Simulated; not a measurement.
## A basis-limit estimate, worked out

An elementary step of CH6Cl2Si, singlet (CH₄Cl₂Si ([CH3][SiH]([Cl])[Cl]) + H₂ → SiH₂Cl₂ ([Cl][SiH2][Cl]) + CH₄; bonds formed: Si1–H7, C2–H6; bonds broken: Si1–C2, H6–H7). “Start” is the structure reached by relaxing down from the saddle towards the reactants; PBE0-D4/def2-TZVP structures. The saddle:

Si1  (-0.584, 0.591, -0.410)
C2  (0.969, -0.609, 0.364)
Cl3  (-1.655, -0.190, -1.994)
Cl4  (-1.216, 2.163, 0.771)
H5  (0.451, 1.312, -1.189)
H6  (-0.399, -0.638, 0.606)
H7  (-1.479, -0.389, 0.566)
H8  (0.946, -1.444, 1.078)
H9  (1.592, 0.181, 0.786)
H10  (1.377, -0.977, -0.577)
(Å)

Basis: def2-TZVPP and def2-QZVPP; cores frozen in the correlated methods.

Energies in eV:

| quantity | saddle | start |
| --- | --- | --- |
| Hartree–Fock, triple zeta (X = 3) | -33995.13301 | -33998.96007 |
| Hartree–Fock, quadruple zeta (X = 4) | -33996.14322 | -33999.96945 |
| MP2 correlation, X = 3 | -20.00558 | -19.30622 |
| MP2 correlation, X = 4 | -21.71710 | -21.00149 |
| CCSD(T) correlation, X = 3 | -22.49421 | -21.80819 |

Task: Work out the barrier at the basis limit: extrapolate Hartree–Fock as E(X) = E∞ + A exp(−7.88 √X) and the MP2 correlation as E(X) = E∞ + B X^−2.97 (the exponents that Neese and Valeev fitted for def2-TZVPP and QZVPP), then add CCSD(T) − MP2 in triple zeta.

Result: Each step is linear, so take the differences first (saddle − start): Hartree–Fock 3.82706 (X = 3) and 3.82623 (X = 4); MP2 correlation -0.69936 and -0.71561; CCSD(T) correlation -0.68602.
Two points give E∞ = E(4) + w [E(4) − E(3)], with w = 1/(exp(7.88 (2 − √3)) − 1) = 0.1377 for Hartree–Fock and w = 1/((4/3)^2.97 − 1) = 0.7407 for the correlation.
Hartree–Fock: 3.82623 + 0.1377 × (-0.00083) = 3.8261 eV.
MP2 correlation: -0.71561 + 0.7407 × (-0.01625) = -0.7276 eV.
CCSD(T) − MP2: -0.68602 − (-0.69936) = 0.0133 eV.
Sum: 3.8261 + (-0.7276) + 0.0133 = 3.1118 eV, or 71.76 kcal/mol. Plain CCSD(T) in triple zeta gives 3.1410 eV, so the larger basis shifts the result by -0.0292 eV.

T1 diagnostic: at most 0.010.

Labels in which every atom is bracketed show which atoms are joined, not bond orders.

For scale, one of the runs: CCSD(T)/def2-TZVPP, 241 basis functions, launched by `dft run in.yaml --threads 4 --pin off --events-out ev --progress --plain --max-ram 9574MiB`. Time: 26 s of wall clock on 4 CPU threads of an AMD EPYC 9R45; the host was shared. Peak host memory: 4.3 GiB.
